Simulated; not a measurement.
`B[SiH](Cl)[SnH3]` + `CN[SiH2][SiH3]` → `BN(C)[SiH2][SiH3]` + `Cl[SiH2][SnH3]`  (cleavage of the B–Si bond)

Program: an electronic-structure code. Geometries: PBE0-D4/def2-TZVP. ΔE: electronic, gas phase. CBS: MP2 limit from def2 TZ/QZ plus the TZ coupled-cluster correction, frozen cores. DFT in def2-TZVPP. B3LYP here is the variant with VWN-RPA as its local correlation; programs differ in this. HSE06 is defined as in plane-wave codes. def2 core potentials past Kr. For Sn outer-core shells are correlated without core-valence functions, which leaves a few kJ/mol of doubt a bond. One conformer a species, not always the lowest.

`B[SiH](Cl)[SnH3]`:

Cartesian coordinates in Å:
```
B -0.731 -1.092 -0.507
Si -0.547 -0.694 1.316
Cl 0.953 -1.343 2.539
Sn 0.612 0.990 -0.675
H -1.715 -0.644 -1.025
H -0.010 -1.876 -1.047
H -1.311 0.322 2.080
H 0.870 0.772 -2.343
H 2.132 1.123 0.098
H -0.254 2.443 -0.437
```

`CN[SiH2][SiH3]`:

Z-matrix (Å, degrees):
```
C
N 1 1.448
H 1 1.093 2 109.5
H 1 1.093 2 110.8 3 -117.7
H 1 1.098 2 113.9 3 120.2
Si 2 1.722 1 122.6 3 -37.9
H 2 1.008 1 113.6 3 171.6
Si 6 2.354 2 115.3 1 -62.4
H 6 1.491 2 108.4 1 58.0
H 6 1.489 2 107.1 1 176.3
H 8 1.490 6 110.9 2 -61.9
H 8 1.490 6 111.2 2 177.7
H 8 1.491 6 110.9 2 57.6
```

`BN(C)[SiH2][SiH3]`:

```xyz
15

B     1.111    0.937    0.844
N    -0.210    0.740    0.448
C    -1.275    1.655    0.841
Si   -0.701   -0.620   -0.552
Si    1.097   -2.003   -1.107
H     1.953    0.157    0.496
H     1.393    1.882    1.527
H    -0.865    2.459    1.454
H    -1.757    2.098   -0.036
H    -2.046    1.136    1.419
H    -1.356   -0.086   -1.782
H    -1.751   -1.387    0.180
H     1.721   -2.590    0.106
H     2.123   -1.267   -1.890
H     0.562   -3.111   -1.949
```

`Cl[SiH2][SnH3]`:

Z-matrix (Å, degrees):
```
Si
Sn 1 2.563
Cl 1 2.065 2 109.3
H 1 1.484 2 111.7 3 -118.9
H 1 1.484 2 111.7 3 118.9
H 2 1.708 1 110.2 3 179.5
H 2 1.705 1 110.0 3 -60.6
H 2 1.705 1 110.0 3 59.6
```

(1) Is it downhill or uphill in electronic energy at CCSD(T)/CBS, and by how much? (An estimate is asked.)

(2) What do these levels give: PBE-D4, revPBE-D4, r2SCAN-D4, HSE06-D4, CAM-B3LYP-D4, r2SCAN, B3LYP, HSE06, CAM-B3LYP, CCSD(T)/def2-TZVPP, HF/def2-QZVPP, MP2/def2-QZVPP? (Estimate.)

(3) What do rigid-rotor, harmonic-oscillator terms from PBE0-D4/def2-TZVP frequencies (298.15 K, 1 bar) make of the CCSD(T)/CBS value? (Estimate.)

Largest T1 diagnostic among the species: 0.013.

Answers

(1) Computed: Downhill: ΔE = -163.9 kJ/mol.

(2) Computed: PBE-D4 -135.6, revPBE-D4 -138.5, r2SCAN-D4 -149.4, HSE06-D4 -149.0, CAM-B3LYP-D4 -178.2, r2SCAN -149.3, B3LYP -166.1, HSE06 -149.2, CAM-B3LYP -178.4, CCSD(T)/def2-TZVPP -167.0, HF/def2-QZVPP -218.3, MP2/def2-QZVPP -162.2 kJ/mol.

(3) The program gave: ΔZPE = +0.6 kJ/mol, ΔH = -166.1 kJ/mol, ΔS = -27 J/(mol·K), ΔG = -157.9 kJ/mol. Modes under 50 cm⁻¹ make the entropy rough.

From BLYP to BHLYP (50 % exact exchange), in def2-TZVPP and without D4, ΔE moves by −29.6 kJ/mol. At CCSD(T), def2-SVP lies −20.5 kJ/mol from the extrapolated value and def2-TZVPP −3.1 kJ/mol.

Wall times of runs on species here (8 to 15 atoms): HSE06-D4/def2-TZVPP single point, 1.9 s on 4 threads; PBE-D4/def2-TZVPP single point (4 runs), 1.5 to 3.7 s each on 2 to 4 threads; CCSD(T)/def2-SVP single point (4 runs), 2.1 to 8.5 s each on 2 to 4 threads; r2SCAN-D4/def2-TZVPP single point (4 runs), 2.4 to 7 s each on 2 to 4 threads; PBE0-D4/def2-TZVP relaxation (4 runs), 17 s to 3 min each on 2 to 4 threads; PBE0-D4/def2-TZVP vibrational analysis (4 runs), 86 s to 4.5 min each on 2 to 4 threads. They ran on Arm Neoverse V1 or Arm Neoverse V2 (where recorded). Some hosts were shared, and the program was a development build.
